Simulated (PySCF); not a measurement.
An unknown shows these calculated signals:

¹H NMR (500 MHz, computed): δ 7.60 (s, 1H), 4.54 (m, 1H), 3.99 (s, 3H), 3.93 (s, 3H), 1.42 (m, 1H), 1.00 (m, 1H).

¹³C{¹H} NMR (computed): δ 147.1 (CH), 106.4 (C), 79.1 (CH), 75.8 (C), 46.7 (CH3), 22.5 (CH2), 3.9 (C).

- GIAO PBE0/pcSseg-1 shieldings
- structure optimised with GFN2-xTB
- run in PySCF 2.14.0 with density-fitted response routines
- in vacuum, non-relativistic, rapidly exchanging positions averaged, a single conformation

Scale: ¹H (σ = 31.72 ppm), ¹³C (σ = 186.93 ppm) vs TMS (reference shieldings calculated alike).

Question: Which of these does the molecule contain: an N-methyl group, a carboxylic acid, a ketone, a C≡C triple bond, an aldehyde, a Si–H bond?

Answer: 
- An N-methyl group: yes (δC 46.7; δH 3.93 (s)).
- A carboxylic acid: no.
- A ketone: no.
- A C≡C triple bond: yes (δC 75.8, 106.4).
- An aldehyde: no.
- A Si–H bond: yes (δH 3.99 (s)).

The data belong to `C/N=C\C#C[C@@]1([SiH3])C[C@H]1F`, C$_{7}$H$_{10}$FNSi; they needn't prove each group on their own.

Carbon signals by region: 2 in the sp2 and nitrile region (100–160 ppm), 2 at 50–100 ppm, 3 below 50 ppm.

Splittings by ¹⁹F in the carbon and heteronuclear signals aren't shown, as no couplings were computed. Shifts are as computed. Against solution values, carbons near 30 ppm lie about +3 ppm off and those near 130 ppm about +5 ppm. Of 1309 compounds with measured shifts, 239 miss one by over three times the rms of a fit or turn the order of signals round; such compounds aren't used in these exercises. Multiplicities follow the n + 1 count of equivalent neighbours, as no J values were calculated; m marks all less simple cases, F and P coupling included.

Time and hardware: the PBE0/pcSseg-1 NMR shielding run behind this (20 atoms in its input) needed 1.9 min on one thread of Arm Neoverse N1, with a peak memory of 0.99 GiB. The host was shared with other jobs, which can slow a run.
